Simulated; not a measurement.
System: CH₃FSn, charge 0, singlet. CH3FSn (SMILES [CH3][Sn][F]).
B3LYP-D3(BJ)/def2-TZVP minimum from the program:
```
C
H 1 1.0909
H 1 1.0932 2 109.37
H 1 1.0932 2 109.37 3 117.50
Sn 1 2.1974 2 112.88 3 -121.25
F 5 1.9682 1 93.01 2 180.00
```

Total energies in hartree. Radicals and triplets start from unrestricted determinants; spin-orbit coupling is neglected. Cores are frozen in correlated methods (noble-gas shells, and filled d and f shells in the p block). Past Kr the def2 sets carry scalar-relativistic core potentials. Where a partner has so few electrons that a lower coupled-cluster level is exact, that level stands in. Spin-orbit terms, left out, reach several kcal/mol for Br and I, and more for heavier atoms.

```tsv
species	HF/def2-TZVPP	CCSD(T)/def2-TZVPP	HF/def2-QZVPP	CCSD(T)/def2-QZVPP	CCSD(T)/def2-SVP	CCSDT(Q)/def2-SVP
1: CH3FSn (SMILES [CH3][Sn][F])	-352.49557	-353.05506	-352.50504	-353.10501	-352.74957	-352.75140
2: Sn (triplet)	-213.33992	-213.39742	-213.34066	-213.40091	-213.38486	-213.38510
3: F (doublet)	-99.41180	-99.62506	-99.41589	-99.65118	-99.43472	-99.43491
4: C (triplet)	-37.69248	-37.78103	-37.69363	-37.78651	-37.71541	-37.71574
5: H (doublet)	-0.49981	-0.49981	-0.49998	-0.49998	-0.49928	-0.49928
```

Q: Work out the atomisation energy (electronic, to ground-state atoms) in kcal/mol: take Hartree-Fock from def2-QZVPP, extrapolate the CCSD(T) correlation energy as X^-3 (X = 3, 4), and add CCSDT(Q) - CCSD(T) in def2-SVP. 1 hartree = 627.51 kcal/mol.

A: 
Species 1: correlation (64·(-0.59997) - 27·(-0.55949))/37 = -0.62951; step -0.00183; E1 = -352.50504 + (-0.62951) + (-0.00183) = -353.13638
Species 2: correlation (64·(-0.06025) - 27·(-0.05750))/37 = -0.06226; step -0.00024; E2 = -213.34066 + (-0.06226) + (-0.00024) = -213.40316
Species 3: correlation (64·(-0.23529) - 27·(-0.21326))/37 = -0.25137; step -0.00019; E3 = -99.41589 + (-0.25137) + (-0.00019) = -99.66745
Species 4: correlation (64·(-0.09288) - 27·(-0.08855))/37 = -0.09604; step -0.00033; E4 = -37.69363 + (-0.09604) + (-0.00033) = -37.79000
Species 5: correlation (64·(0.00000) - 27·(0.00000))/37 = 0.00000; step +0.00000; E5 = -0.49998 + (0.00000) + (+0.00000) = -0.49998
-1·E1 +1·E2 +1·E3 +1·E4 +3·E5 = 0.77583 hartree = 486.8 kcal/mol.
